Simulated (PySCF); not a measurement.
PySCF input (TPSSh/def2-TZVPD):

```python
from pyscf import gto, scf, dft

mol = gto.M(
    atom='''
    Ge    0.62336813    1.08019113    0.18983970
    C    -0.39291352   -0.74283439   -0.11213957
    C    -0.62987351   -1.38702285    1.25183909
    C     0.50266225   -1.65389991   -0.94848295
    C    -1.73107671   -0.56676017   -0.82226645
    H     0.36974257    1.59372065   -1.33197103
    H    -0.69937607    1.84565374    0.74514246
    H    -1.11289486   -2.37558052    1.15654445
    H     0.31013044   -1.52742380    1.79375669
    H    -1.27678294   -0.76231171    1.87464685
    H     1.47569394   -1.80208370   -0.47073257
    H     0.68560082   -1.22473879   -1.93792700
    H     0.04652684   -2.64879313   -1.09601234
    H    -1.59624886   -0.10678876   -1.80361231
    H    -2.39665469    0.08182335   -0.24856155
    H    -2.24630831   -1.53648944   -0.96984472
    ''',
    basis='def2-tzvpd',
    charge=-1,
    spin=0,
    verbose=4,
)

mf = dft.RKS(mol, xc='tpssh').density_fit(auxbasis='def2-universal-jkfit')
mf.grids.level = 3
mf.conv_tol = 1e-9
mf.max_cycle = 100
mf.max_memory = 1500
mf.kernel()
if not mf.converged:
    mf = mf.newton()
    mf.kernel(mf.make_rdm1())
mf.analyze()
```

Output:

```
PySCF version 2.14.0

[INPUT] verbose = 4
[INPUT] num. atoms = 16
[INPUT] num. electrons = 68
[INPUT] charge = -1
[INPUT] spin (= nelec alpha-beta = 2S) = 0
[INPUT] symmetry False subgroup None
[INPUT] Mole.unit = angstrom
[INPUT] Symbol           X                Y                Z      unit          X                Y                Z       unit  Magmom
[INPUT]  1 Ge     0.623368130000   1.080191130000   0.189839700000 AA    1.177995040482   2.041265397884   0.358745040570 Bohr   0.0
[INPUT]  2 C     -0.392913520000  -0.742834390000  -0.112139570000 AA   -0.742498943439  -1.403753553008  -0.211913075026 Bohr   0.0
[INPUT]  3 C     -0.629873510000  -1.387022850000   1.251839090000 AA   -1.190288427018  -2.621093315014   2.365633032125 Bohr   0.0
[INPUT]  4 C      0.502662250000  -1.653899910000  -0.948482950000 AA    0.949893985658  -3.125417867343  -1.792373009320 Bohr   0.0
[INPUT]  5 C     -1.731076710000  -0.566760170000  -0.822266450000 AA   -3.271260882513  -1.071021499612  -1.553858391918 Bohr   0.0
[INPUT]  6 H      0.369742570000   1.593720650000  -1.331971030000 AA    0.698712193893   3.011695547564  -2.517060452555 Bohr   0.0
[INPUT]  7 H     -0.699376070000   1.845653740000   0.745142460000 AA   -1.321629230375   3.487780089379   1.408115173185 Bohr   0.0
[INPUT]  8 H     -1.112894860000  -2.375580520000   1.156544450000 AA   -2.103066490836  -4.489196569652   2.185552261386 Bohr   0.0
[INPUT]  9 H      0.310130440000  -1.527423800000   1.793756690000 AA    0.586061594491  -2.886412658142   3.389708878206 Bohr   0.0
[INPUT] 10 H     -1.276782940000  -0.762311710000   1.874646850000 AA   -2.412770077117  -1.440560353449   3.542569126779 Bohr   0.0
[INPUT] 11 H      1.475693940000  -1.802083700000  -0.470732570000 AA    2.788657390280  -3.405444646543  -0.889555635213 Bohr   0.0
[INPUT] 12 H      0.685600820000  -1.224738790000  -1.937927000000 AA    1.295597780577  -2.314420887231  -3.662151279400 Bohr   0.0
[INPUT] 13 H      0.046526840000  -2.648793130000  -1.096012340000 AA    0.087922985041  -5.005493576329  -2.071163151744 Bohr   0.0
[INPUT] 14 H     -1.596248860000  -0.106788760000  -1.803612310000 AA   -3.016473172049  -0.201801509582  -3.408333300794 Bohr   0.0
[INPUT] 15 H     -2.396654690000   0.081823350000  -0.248561550000 AA   -4.529020979254   0.154623722094  -0.469713254597 Bohr   0.0
[INPUT] 16 H     -2.246308310000  -1.536489440000  -0.969844720000 AA   -4.244907497235  -2.903544234886  -1.832740904155 Bohr   0.0

nuclear repulsion = 352.588911886412
number of shells = 125
number of NR pGTOs = 435
number of NR cGTOs = 301
basis = def2-tzvpd
ecp = {}

******** <class 'pyscf.df.df_jk.DFRKS'> ********
method = DFRKS
initial guess = minao
damping factor = 0
level_shift factor = 0
DIIS = <class 'pyscf.scf.diis.CDIIS'>
diis_start_cycle = 1
diis_space = 8
diis_damp = 0
SCF conv_tol = 1e-09
SCF conv_tol_grad = None
SCF max_cycles = 100
direct_scf = False
XC library pyscf.dft.libxc version 7.1.2
    S. Lehtola, C. Steigemann, M. J. T. Oliveira, and M. A. L. Marques,  SoftwareX 7, 1–5 (2018)
XC functionals = tpssh
    V. N. Staroverov, G. E. Scuseria, J. Tao, and J. P. Perdew,  J. Chem. Phys. 119, 12129 (2003)
radial grids:
    Treutler-Ahlrichs [JCP 102, 346 (1995); DOI:10.1063/1.469408] (M4) radial grids

becke partition: Becke, JCP 88, 2547 (1988); DOI:10.1063/1.454033
pruning grids: <function nwchem_prune>
grids dens level: 3
symmetrized grids: False
atomic radii adjust function: <function treutler_atomic_radii_adjust>
small_rho_cutoff = 0
[...]
cycle= 11 E= -2236.09769465556  delta_E= -2.41e-11  |g|= 5.23e-06  |ddm|= 0.000192
  HOMO = 0.00646727918425327  LUMO = 0.115989466833831  gap/eV = 2.98025
Extra cycle  E= -2236.09769465556  delta_E= 3.18e-12  |g|= 7.42e-06  |ddm|= 0.00014
converged SCF energy = -2236.09769465556
**** SCF Summaries ****
Total Energy =                       -2236.097694655559735
Nuclear Repulsion Energy =             352.588911886411722
One-electron Energy =                -3821.857219162827278
Two-electron Energy =                 1233.170612620855991
Two-electron Coulomb Energy =         1338.213178753946295
DFT Exchange-Correlation Energy =     -105.042566133090190
HOMO-LUMO gap [eV] =                     2.980250525887537
**** MO energy ****
MO #1   energy= -398.216639456224  occ= 2
MO #2   energy= -49.330634899205   occ= 2
MO #3   energy= -43.8228815292383  occ= 2
MO #4   energy= -43.8227080905391  occ= 2
MO #5   energy= -43.8215617540651  occ= 2
MO #6   energy= -9.95047330446208  occ= 2
MO #7   energy= -9.95047083676656  occ= 2
MO #8   energy= -9.94610162630423  occ= 2
MO #9   energy= -9.9398445756855   occ= 2
MO #10  energy= -5.89779347973774  occ= 2
MO #11  energy= -4.06496172568402  occ= 2
MO #12  energy= -4.06452563725529  occ= 2
MO #13  energy= -4.06050692508095  occ= 2
MO #14  energy= -0.89940188992614  occ= 2
MO #15  energy= -0.899303587014959 occ= 2
MO #16  energy= -0.895947699925565 occ= 2
MO #17  energy= -0.895832196303846 occ= 2
MO #18  energy= -0.893891676339827 occ= 2
MO #19  energy= -0.619551394616632 occ= 2
MO #20  energy= -0.513299647385455 occ= 2
MO #21  energy= -0.510092852227648 occ= 2
MO #22  energy= -0.367760115097049 occ= 2
MO #23  energy= -0.302638677941886 occ= 2
MO #24  energy= -0.264445396509524 occ= 2
MO #25  energy= -0.263092282586261 occ= 2
MO #26  energy= -0.23746185597698  occ= 2
MO #27  energy= -0.221271196687048 occ= 2
MO #28  energy= -0.217301600485082 occ= 2
MO #29  energy= -0.197607288666061 occ= 2
MO #30  energy= -0.154484770452636 occ= 2
MO #31  energy= -0.153630334774579 occ= 2
MO #32  energy= -0.0866577815764771 occ= 2
MO #33  energy= -0.0604313930866489 occ= 2
MO #34  energy= 0.00646727918425327 occ= 2
MO #35  energy= 0.115989466833831  occ= 0
MO #36  energy= 0.148383214657294  occ= 0
MO #37  energy= 0.151519197799325  occ= 0
MO #38  energy= 0.16640572997625   occ= 0
MO #39  energy= 0.170538510339072  occ= 0
MO #40  energy= 0.18799748175741   occ= 0
MO #41  energy= 0.191518964275836  occ= 0
MO #42  energy= 0.195996314835554  occ= 0
MO #43  energy= 0.211598979866587  occ= 0
MO #44  energy= 0.220170781567864  occ= 0
MO #45  energy= 0.224753080198804  occ= 0
MO #46  energy= 0.231843639290728  occ= 0
MO #47  energy= 0.242001285311663  occ= 0
MO #48  energy= 0.24405959731138   occ= 0
MO #49  energy= 0.246416034635385  occ= 0
MO #50  energy= 0.247175378649782  occ= 0
MO #51  energy= 0.265650610046997  occ= 0
MO #52  energy= 0.280406938762826  occ= 0
MO #53  energy= 0.283431036540669  occ= 0
MO #54  energy= 0.287478409196933  occ= 0
MO #55  energy= 0.289239929743367  occ= 0
MO #56  energy= 0.295526293686908  occ= 0
MO #57  energy= 0.319013857838381  occ= 0
MO #58  energy= 0.319645499694122  occ= 0
MO #59  energy= 0.324488397741456  occ= 0
MO #60  energy= 0.331522151538447  occ= 0
MO #61  energy= 0.343008495932379  occ= 0
MO #62  energy= 0.354730198923494  occ= 0
MO #63  energy= 0.365047771137651  occ= 0
MO #64  energy= 0.3679942347479    occ= 0
MO #65  energy= 0.372193145433366  occ= 0
MO #66  energy= 0.381611973995258  occ= 0
MO #67  energy= 0.38426272337276   occ= 0
MO #68  energy= 0.384338564963751  occ= 0
MO #69  energy= 0.389662974891507  occ= 0
MO #70  energy= 0.39697476094807   occ= 0
MO #71  energy= 0.402283440659812  occ= 0
MO #72  energy= 0.405828015956056  occ= 0
MO #73  energy= 0.410847934434428  occ= 0
MO #74  energy= 0.416588035826579  occ= 0
MO #75  energy= 0.420372542288994  occ= 0
MO #76  energy= 0.421315017788248  occ= 0
MO #77  energy= 0.437462424076234  occ= 0
MO #78  energy= 0.442874523860315  occ= 0
MO #79  energy= 0.444445958347961  occ= 0
MO #80  energy= 0.451734654382593  occ= 0
MO #81  energy= 0.452051368497566  occ= 0
MO #82  energy= 0.455716236292949  occ= 0
MO #83  energy= 0.468351570705037  occ= 0
MO #84  energy= 0.471759330029547  occ= 0
MO #85  energy= 0.474425473418287  occ= 0
MO #86  energy= 0.487099029392182  occ= 0
MO #87  energy= 0.503103395975208  occ= 0
MO #88  energy= 0.507629709576122  occ= 0
MO #89  energy= 0.509322347491832  occ= 0
MO #90  energy= 0.517954647782923  occ= 0
MO #91  energy= 0.532565710535831  occ= 0
MO #92  energy= 0.534877152281022  occ= 0
MO #93  energy= 0.541671836137453  occ= 0
MO #94  energy= 0.547067545123675  occ= 0
MO #95  energy= 0.558787348946793  occ= 0
MO #96  energy= 0.560061502805978  occ= 0
MO #97  energy= 0.568563510060661  occ= 0
MO #98  energy= 0.569506211513355  occ= 0
MO #99  energy= 0.585255271381891  occ= 0
MO #100 energy= 0.587640686613709  occ= 0
MO #101 energy= 0.592156273770206  occ= 0
MO #102 energy= 0.5983769240502    occ= 0
MO #103 energy= 0.59940523061195   occ= 0
MO #104 energy= 0.605760901134939  occ= 0
MO #105 energy= 0.609207227732967  occ= 0
MO #106 energy= 0.627128969379248  occ= 0
MO #107 energy= 0.637937362398179  occ= 0
```
